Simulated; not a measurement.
Values are calculated unless marked as measured or tabulated.
Q: The mean radii <r> (bohr) of the occupied orbitals of an atom or ion are listed with their occupations. Code: a radial shooting solver on a logarithmic mesh with Libxc functionals. Model: Dirac Kohn-Sham, SOGGA, spin-unpolarised, spherical densities, finite nucleus; Fermi nuclear charge, rms radius of each element as measured or else 0.836 A^(1/3) + 0.57 fm.

orbital      occ.      <r>
1s1/2           2  0.01107
2s1/2           2  0.04548
2p1/2           2  0.03593
2p3/2           4  0.04810
3s1/2           2   0.1195
3p1/2           2   0.1111
3p3/2           4   0.1328
3d3/2           4   0.1136
3d5/2           6   0.1197
4s1/2           2   0.2570
4p1/2           2   0.2532
4p3/2           4   0.2938
4d3/2           4   0.2862
4d5/2           6   0.2975
4f5/2           6   0.2782
4f7/2           8   0.2835
5s1/2           2   0.5162
5p1/2           2   0.5283
5p3/2           4   0.6119
5d3/2           4   0.6598
5d5/2           6   0.6872
6s1/2           2    1.114
6p1/2           2    1.220
6p3/2           4    1.485
5f5/2           6   0.8883
5f7/2           8   0.9149
6d3/2         1.2    2.261
6d5/2         1.8    2.460
7p1/2    0.666667    3.868
7p3/2     1.33333    4.861

Name the element and its charge. Open shells, if any, are shared by 2j + 1.

A: Z = 105, dubnium, charge 0: Db in [Rn] 5f14 6d3 7p2. The 1s radius gives Z: for a bare nucleus <r> = (2 gamma + 1)/(2Z) with gamma = sqrt(1 - (Z/c)^2), 0.01088 bohr for Z = 105, and screening makes it slightly larger (0.01107 here). The occupations add up to 105, and the charge is Z minus that.

The calculation behind this needed 0.32 s of wall time on one thread of Arm Neoverse N1. The host was shared with other jobs.
